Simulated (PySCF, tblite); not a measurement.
Isomers of C2H12SSi4. Computed with GFN2-xTB (tblite): harmonic, unscaled wavenumbers at the GFN2-xTB geometry, gas phase. This tight-binding method is rough: wavenumbers can miss measured ones by several per cent, in bad cases by 10 to 20. Modes of hydrogen on silicon and sulfur can be 10 to 20 % off. One conformer each.

Electronic energies: PBE0/pcSseg-1 single points on the GFN2-xTB geometries (PySCF, gas phase).

| SMILES | electronic energy, lowest = 0 (kJ/mol) |
| --- | --- |
| CS[Si@@H]1C[SiH2][SiH2][SiH2]1 | 45.2 |
| S[SiH]1[SiH2]C[SiH2]C[SiH2]1 | 0.0 |
| CSC[SiH]1[SiH2][SiH2][SiH2]1 | 179.6 |
| CS[Si@H]1[SiH2][Si@H](C)[SiH2]1 | 73.4 |

How do GFN2-xTB zero-point energies change the relative energies?

```
                         SMILES  ZPE (kJ/mol)  of it from modes above 1550 cm⁻¹  electronic (kJ/mol)  with ZPE, lowest = 0 (kJ/mol)  lowest mode (cm⁻¹)  rings
   S[SiH]1[SiH2]C[SiH2]C[SiH2]1         316.5                             177.1                  0.0                            0.0                  35      1
 CS[Si@@H]1C[SiH2][SiH2][SiH2]1         322.7                             181.3                 45.2                           51.4                  34      1
CS[Si@H]1[SiH2][Si@H](C)[SiH2]1         325.9                             186.3                 73.4                           82.9                  32      1
   CSC[SiH]1[SiH2][SiH2][SiH2]1         319.1                             181.0                179.6                          182.2                  37      1
```

The zero-point energies span 9.4 kJ/mol, from `S[SiH]1[SiH2]C[SiH2]C[SiH2]1` to `CS[Si@H]1[SiH2][Si@H](C)[SiH2]1`. The order is unchanged.

And how do the electronic energies of GFN2-xTB itself compare?

`S[SiH]1[SiH2]C[SiH2]C[SiH2]1` 0.0; `CS[Si@@H]1C[SiH2][SiH2][SiH2]1` 52.0; `CS[Si@H]1[SiH2][Si@H](C)[SiH2]1` 113.9; `CSC[SiH]1[SiH2][SiH2][SiH2]1` 202.8 kJ/mol, lowest = 0. Against the energies above, taken from the same isomer `S[SiH]1[SiH2]C[SiH2]C[SiH2]1`, the largest difference is 40.5 kJ/mol.

What do entropy and thermal enthalpy add at 298.15 K and 1 bar (rigid rotor, harmonic oscillator, one conformer each)?

```
                         SMILES  point group  symmetry number  S (J/(mol K))  H − H(0) (kJ/mol)  ZPE + H − H(0) − TS (kJ/mol)
 CS[Si@@H]1C[SiH2][SiH2][SiH2]1           C1                1          483.6              37.96                         216.5
CS[Si@H]1[SiH2][Si@H](C)[SiH2]1           C1                1          503.0              40.64                         216.6
   CSC[SiH]1[SiH2][SiH2][SiH2]1           C1                1          492.0              39.22                         211.6
```

Not tabulated: `S[SiH]1[SiH2]C[SiH2]C[SiH2]1` (point group not settled).

Wall time of the runs with 19 atoms in the input: PBE0/pcSseg-1 NMR shielding in PySCF (4 runs), 44 s to 1.7 min each. They ran on one thread of Arm Neoverse N1 or Arm Neoverse V2. The times give a sense of scale. The hosts were shared with other jobs, which can slow a run.
